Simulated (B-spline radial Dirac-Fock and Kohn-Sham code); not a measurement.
Ionisation of each subshell: Cf⁺

System: the Cf⁺ ion, [Rn] 5f10 7p1 (an excited configuration); nuclear rms radius 5.8435 fm (A = 251).

Calculated with an atomic code on a B-spline grid, using multi-electron Dirac-Fock with separately optimised hole states, Breit and Lamb-shift corrections added in first order. The model has no electron correlation. Energies are counted from the vacuum level.

All terms are in eV, carry their sign (relaxation lowers the binding energy) and add up to the binding energy; ⟨r⟩ is the mean radius of the orbital in the initial state.

| subshell | −ε (Koopmans) | relaxation | Breit | self-energy | vacuum polarisation | binding energy | ⟨r⟩ (bohr) |
| --- | --- | --- | --- | --- | --- | --- | --- |
| 1s | 135983.3 | -113.38 | -599.96 | -443.75 | 122.10 | 134948.3 | 0.012 |
| 2s | 26234.1 | -68.98 | -77.05 | -75.92 | 20.38 | 26032.5 | 0.051 |
| 2p1/2 | 25330.0 | -75.29 | -127.70 | -9.21 | 3.03 | 25120.8 | 0.041 |
| 2p3/2 | 20058.6 | -67.85 | -64.50 | -7.10 | -0.58 | 19918.6 | 0.052 |
| 3s | 6850.8 | -40.76 | -15.69 | -17.87 | 4.83 | 6781.3 | 0.133 |
| 3p1/2 | 6438.0 | -42.54 | -26.35 | -2.66 | 0.80 | 6367.2 | 0.125 |
| 3p3/2 | 5192.0 | -38.40 | -12.43 | -1.95 | -0.18 | 5139.0 | 0.145 |
| 3d3/2 | 4551.9 | -42.38 | -11.37 | 1.04 | -0.20 | 4499.0 | 0.125 |
| 3d5/2 | 4310.5 | -41.07 | -7.54 | 0.45 | -0.19 | 4262.2 | 0.130 |
| 4s | 1862.0 | -20.88 | -3.76 | -4.88 | 1.33 | 1833.8 | 0.289 |
| 4p1/2 | 1670.9 | -21.13 | -6.42 | -0.65 | 0.21 | 1642.9 | 0.286 |
| 4p3/2 | 1331.8 | -18.93 | -2.58 | -0.46 | -0.06 | 1309.8 | 0.323 |
| 4d3/2 | 1030.1 | -19.36 | -2.02 | 0.31 | -0.06 | 1008.9 | 0.317 |
| 4d5/2 | 968.8 | -18.73 | -1.07 | 0.16 | -0.06 | 949.1 | 0.328 |
| 4f5/2 | 571.0 | -19.92 | -0.17 | 0.28 | -0.05 | 551.1 | 0.313 |
| 4f7/2 | 554.4 | -19.55 | 0.26 | 0.22 | -0.04 | 535.3 | 0.318 |
| 5s | 446.3 | -9.82 | -0.89 | -1.27 | 0.35 | 434.6 | 0.594 |
| 5p1/2 | 366.4 | -9.46 | -1.48 | -0.14 | 0.05 | 355.4 | 0.614 |
| 5p3/2 | 281.0 | -8.10 | -0.49 | -0.09 | -0.02 | 272.3 | 0.691 |
| 5d3/2 | 161.5 | -7.12 | -0.28 | 0.08 | -0.02 | 154.2 | 0.763 |
| 5d5/2 | 148.4 | -6.70 | -0.08 | 0.05 | -0.02 | 141.7 | 0.790 |
| 5f | 19.03 | -3.80 | 0.10 | 0.04 | -0.01 | 15.37 | 1.185 |
| 6s | 75.43 | -2.47 | -0.17 | -0.26 | 0.07 | 72.61 | 1.328 |
| 6p1/2 | 49.64 | -2.14 | -0.24 | -0.02 | 0.01 | 47.26 | 1.465 |
| 6p3/2 | 35.22 | -1.50 | -0.06 | -0.01 | 0.00 | 33.65 | 1.724 |
| 7p | 7.61 | 0.00 | -0.01 | 0.00 | 0.00 | 7.60 | 5.349 |

For the deepest level, K (1s), the Breit terms make up -0.445 % of the binding energy, QED -0.238 % and orbital relaxation -0.084 %.

Spin-orbit splittings: 2p 5202.2 eV, 3p 1228.2 eV, 3d 236.8 eV, 4p 333.1 eV, 4d 59.80 eV, 4f 15.85 eV, 5p 83.05 eV, 5d 12.51 eV.
